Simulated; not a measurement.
The gradient vanishes at this geometry of C2H8Al2 (point group C2v).

```xyz
12

Al    -1.3191    -0.8291     0.6541
Al     1.2211    -1.1650     0.0743
C      2.2952     0.2710    -0.7262
C     -2.2390     0.8713     0.3089
H     -2.1777    -2.0127     1.3066
H      1.9531    -2.5595     0.3635
H      3.3331    -0.0152    -0.9108
H      2.2980     1.1575    -0.0814
H      1.8591     0.5958    -1.6780
H     -1.7467     1.6928     0.8420
H     -3.2914     0.8620     0.6015
H     -2.1856     1.1312    -0.7546
```
Charge 0, spin multiplicity 1.

**Question.** A frequency calculation with PBE0/def2-TZVP, restricted as run follows. What does it show?

**Answer.** Saddle of order 3, 65i, 52i, 41i cm⁻¹. Harmonic wavenumbers (cm⁻¹): 65i, 52i, 41i, 72, 180, 287, 313, 348, 524, 585, 600, 625, 632, 638, 730, 771, 1210, 1211, 1434, 1437, 1438, 1438, 1852, 1868, 3027, 3027, 3095, 3095, 3130, 3130. The lowest imaginary mode moves mainly H6, H5, H7, H11, H8. Stepping along it and relaxing lowers the energy by 5.49 kJ/mol: the bonds are kept (that point against this one: another conformation, C–Al–Al–C torsions 91° against 0°), and the point group is then C2 (minimum). Another start of this set ends 18.49 kJ/mol lower than the final point ([CH3][AlH][CH2][AlH2]; C1).
